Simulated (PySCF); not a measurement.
Relativistic effects on the NMR shieldings of Nb(NMe)(OH)3, CH6NNbO3

Cartesian coordinates in Å; atom numbers follow the order of the lines, from 1:
```xyz
12

Nb    0.0396   -0.0050   -0.9940
N     0.0000   -0.0024    0.7534
C     0.0170    0.0028    2.1698
H     0.6589   -0.8039    2.5663
H     0.4094    0.9576    2.5629
H    -0.9943   -0.1403    2.5919
O     1.8712    0.3404   -1.4645
H     2.1922    0.4042   -2.3702
O    -1.1116    1.3548   -1.6690
H    -1.6508    2.0286   -1.2472
O    -0.5406   -1.6994   -1.6444
H    -0.7755   -2.5203   -1.2042
```

Method: GIAO shieldings at PBE0/pcSseg-1 (x2c-TZVPall-2c with s functions decontracted on Nb), no solvent, finite nuclei, PBE0-D3(BJ)/def2-SVP geometry; PySCF integrals, density fitting.

Equivalent atoms are averaged.

Isotropic shieldings, SFX2C-1e:
| atoms | σ (ppm) |
| --- | --- |
| Nb1 | 609 |
| O7/O9/O11 | 104.6 |
| N2 | -114.8 |
| C3 | 132.5 |
| H4/H5/H6 | 27.75 |
| H8/H10/H12 | 25.44 |

Q: What does spin–orbit coupling add to each value?

A: 
```csv
atoms,place against the nearest atom past Zn,spin change,"σ, full (ppm)"
Nb1,itself,+407,1017
O7/O9/O11,bonded,-3.2,101.4
N2,bonded,-9.5,-124.2
C3,2 bonds away,-0.3,132.3
H4/H5/H6,3 bonds away,-0.26,27.49
H8/H10/H12,2 bonds away,-0.06,25.38
```

Spin change: spin–orbit X2C less spin-free X2C; at a heavy nucleus it also holds the spin-dependent field terms, which shield all compounds of the element alike (a few ppm at F already). Among H and C the largest spin change is at C3 (2 bonds away): deshielded by 0.3 ppm, so its chemical shift rises against a spin-free estimate.

Q: How much does spin–orbit coupling lower the total energy, and what happens to the HOMO–LUMO gap?

A: With screened-nuclear spin–orbit coupling the energy falls by 6.1 eV, nearly all of it in the cores of the heavy atoms; the gap goes from 6.73 to 6.72 eV.

Timing: of two timed runs behind this (inputs of 12 atoms), the shorter took 53 s of wall time and the longer 3.4 min, on one thread of Arm Neoverse V1. The hosts were shared with other jobs.
